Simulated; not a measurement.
The plutonium ion Pu4+, 90 electrons, occupied as [Rn] 5f4. Method: Dirac Kohn-Sham, BLYP, spin-unpolarised, spherical densities, point nucleus; open shells fill j = l - 1/2 first; computed with a radial shooting solver on a logarithmic mesh with Libxc functionals.

Normalised radial functions P(r) = r R(r) (large component), r in bohr:

```
   r/bohr * 5d5/2, o 6s1/2, + 5f7/2 (the largest magnitude, 1.26, reaches the edge; | marks zero, & curves that meet)
0.0008312                             &o
  0.00096                             & o
 0.001118                             & o
 0.001291                             & o
 0.001491                             & o
 0.001721                             & o
 0.002004                             & o
 0.002314                             & o
 0.002673                             &  o
 0.003112                             &  o
 0.003594                             &  o
  0.00415                             &  o
 0.004831                             &  o
  0.00558                             &  o
 0.006444                             &  o
 0.007442                             &  o
 0.008664                             & o
  0.01001                             & o
  0.01156                             &o
  0.01345                             &o
  0.01554                             &*
  0.01794                            o+*
  0.02089                           o +*
  0.02412                          o  + *
  0.02786                         o   +  *
  0.03217                         o   +  *
  0.03745                         o   +    *
  0.04326                         o   +     *
  0.04996                          o  |+     *
  0.05816                            o|+       *
  0.06716                             |o+       *
  0.07757                             | + o      *
   0.0903                             |  +  o    *
   0.1043                             |   + o   *
   0.1204                             |    o+*
   0.1391                             |  &   +
   0.1619                           *o|        +
    0.187                      * o    |         +
    0.216                 *   o       |         +
   0.2514              *     o        |         +
   0.2904              *        o     |        +
   0.3353                  *         o|     +
   0.3904                         *   | +  o
   0.4508                           + |    *    o
   0.5207                      +      |            o*
   0.6013                 +           |         o           *
      0.7             +               |   o                     *
   0.8085          +             o    |                          *
   0.9337         +      o            |                       *
    1.087         &                   |                  *
    1.255       o  +                  |             *
     1.45        o    +               |        *
    1.688            o   +            |    *
    1.949                 o +         |  *
    2.251                     o+      |*
      2.6                        +o   *
    3.026                          +o *
    3.495                           +o*
    4.036                            +&
    4.699                             &
    5.427                             &
```

5d5/2: eigenvalue -144.54 eV, 2 radial nodes at r = 0.154, 0.418 bohr, <r> = 0.851 bohr, 90 % of the charge inside 1.24 bohr. 6s1/2: eigenvalue -88.853 eV, 5 radial nodes at r = 0.0148, 0.0612, 0.157, 0.346, 0.746 bohr, <r> = 1.38 bohr, 90 % of the charge inside 1.95 bohr. 5f7/2 (empty): eigenvalue -41.798 eV, 1 radial node at r = 0.421 bohr, <r> = 1.25 bohr, 90 % of the charge inside 1.96 bohr.

Cost: the run behind this took 0.23 s of wall time on one thread (processor not recorded).
